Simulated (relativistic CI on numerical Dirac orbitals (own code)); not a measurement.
## Inner-shell lines of Ar VIII

Computed by Dirac-Coulomb-Breit CI, orbitals from a KLI potential per configuration, model QED (radiative potential, 1s self-energy scaled to tabulated hydrogen-like ionisation energies), valence Slater integrals scaled by 0.9 (own radial code, finite nucleus).

CI space (outside the closed core 1s2 2s2): 2p6.3s, 2p5.3s2, 2p5.3s.3d, 2p5.3s.4s, 2p5.3s.3p, 2p6.3p, 2p5.3p.4s. Levels of other configurations are missing.

The table holds the strongest lines. The upper levels have an inner-shell vacancy. Auger decay, open to those above the ionisation limit, is not computed, and radiative decays to configurations outside the model are missing too. Absolute energies can be off by a few tenths of a per cent, so close lines can change order. LS names give the leading component, which can be well under half, for lower levels too. Brackets number the levels in order of energy.

```csv
λ (Å),Upper,Lower,A (s⁻¹),gA (s⁻¹)
51.3365,2p5.3s.3p 4P_5/2 [11],2p6.3p 2P°_3/2 [3],2.24e+10,1.34e+11
51.2785,2p5.3s.3p 2D_3/2 [12],2p6.3p 2P°_3/2 [3],4.25e+10,1.70e+11
51.0015,2p5.3s.3p 2P_1/2 [15],2p6.3p 2P°_3/2 [3],4.86e+10,9.72e+10
50.9536,2p5.3s.3p 2D_3/2 [14],2p6.3p 2P°_1/2 [2],4.66e+10,1.87e+11
50.8907,2p5.3s.3p 2D_5/2 [16],2p6.3p 2P°_3/2 [3],7.99e+10,4.80e+11
50.8743,2p5.3s.3p 2P_3/2 [17],2p6.3p 2P°_3/2 [3],6.42e+10,2.57e+11
50.523,2p5.3s.3p 2S_1/2 [18],2p6.3p 2P°_3/2 [3],7.27e+10,1.45e+11
50.511,2p5.3s2 2P°_3/2 [4],2p6.3s 2S_1/2 [1],9.59e+10,3.84e+11
50.4547,2p5.3s.3p 2S_1/2 [18],2p6.3p 2P°_1/2 [2],6.78e+10,1.36e+11
50.0627,2p5.3s2 2P°_1/2 [5],2p6.3s 2S_1/2 [1],9.64e+10,1.93e+11
49.748,2p5.3s.3p 2D_5/2 [19],2p6.3p 2P°_3/2 [3],4.26e+10,2.56e+11
49.5186,2p5.3s.3p 2P_3/2 [20],2p6.3p 2P°_1/2 [2],3.37e+10,1.35e+11
49.2545,2p5.3s.3p 2D_3/2 [21],2p6.3p 2P°_3/2 [3],3.74e+10,1.50e+11
43.3217,2p5.3s.3d 4D°_1/2 [33],2p6.3s 2S_1/2 [1],1.00e+11,2.00e+11
43.2789,2p5.3s.3d 4D°_3/2 [34],2p6.3s 2S_1/2 [1],1.21e+11,4.83e+11
42.6746,2p5.3s.3d 2D°_3/2 [43],2p6.3s 2S_1/2 [1],7.70e+11,3.08e+12
42.4967,2p5.3s.3d 2P°_1/2 [45],2p6.3s 2S_1/2 [1],2.78e+12,5.55e+12
42.4043,2p5.3s.3d 2P°_3/2 [46],2p6.3s 2S_1/2 [1],1.94e+12,7.77e+12
38.6938,2p5.3p.4s 2D_5/2 [60],2p6.3p 2P°_3/2 [3],2.80e+10,1.68e+11
38.4364,2p5.3p.4s 2D_5/2 [67],2p6.3p 2P°_3/2 [3],1.73e+10,1.04e+11
```

Run time: the calculation behind this took 0.17 s of wall time on one thread (processor not recorded).
